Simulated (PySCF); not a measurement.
Finite-field polarisability of O⁻ (oxygen, charge -1)

[He] 2s2 2p5, 2P determinant. Calculation: PySCF 2.14, in dyall-av3z (15s9p3d2f, 71 functions); the non-relativistic Hamiltonian (point nucleus). Frozen: 1s2. Energy changes in a uniform field (μhartree):

```
axis  F (au)        HF       MP2      CCSD   CCSD(T)
   x  0.0049   -99.599  -117.594  -115.632  -119.500
   x  0.0098  -398.613  -470.825  -463.013  -478.573
   y  0.0037  -101.604  -127.236  -124.595  -133.947
   y  0.0074  -407.613  -509.479  -499.507  -536.949
```

By symmetry the remaining axis equals y.

(1) Derive α along x at CCSD(T) from the two fields.

(2) And the mean polarisability at each level?

The polarisability of an anion needs two sets of diffuse s and p functions; this basis lacks them, so these values show the method and not the converged property.

Answers

(1) With ΔE = −αF²/2 − γF⁴/24, α = −(16 ΔE(F) − ΔE(2F))/(6F²) = 9.950 bohr³.

(2) The components xx, yy, zz at CCSD(T) are 9.950, 19.55, 19.55, the third axis being equal by symmetry to one of the two computed. Means: HF 12.65, MP2 15.65, CCSD 15.34, CCSD(T) 16.35 bohr³.
